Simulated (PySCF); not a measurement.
Geometry (Å), X unknown:
```csv
atom,x,y,z
X1,0.09,-0.05,-0.48
N2,-0.19,0.07,1.25
H3,-0.35,0.13,2.25
F4,1.95,-0.06,-0.75
F5,-0.72,1.46,-1.27
F6,-0.71,-1.64,-1.07
```

Total charge 0, multiplicity 1, PBE0-D3(BJ)/def2-SVP geometry.

GIAO shieldings of the other atoms, PBE0, dyall-v2z on X and pcJ-1 elsewhere, two-component X2C with screened spin–orbit coupling, gas phase (PySCF).

```
   atoms  spin-free (ppm)  with spin–orbit (ppm)
F4/F5/F6            102.2                  106.4
      N2            -65.6                 -101.6
      H3            27.32                  25.46
```

The difference holds spin–orbit coupling and the nuclei's own spin-dependent field terms, which count from fluorine on.

Question: What is X, and roughly what is its own shielding with spin–orbit coupling?

Answer: X is tantalum (Ta); σ = 6907 ppm at X1. The compound is `[NH]=[Ta]([F])([F])[F]`, F3HNTa.

Time and hardware: of two timed runs behind this (PBE0/pcJ-1 Ta:dyall-v2z NMR shielding; inputs of 6 atoms), the shorter took 78 s of wall time and the longer 5.2 min, on one thread of Intel Xeon Platinum 8488C. The hosts were shared with other jobs.
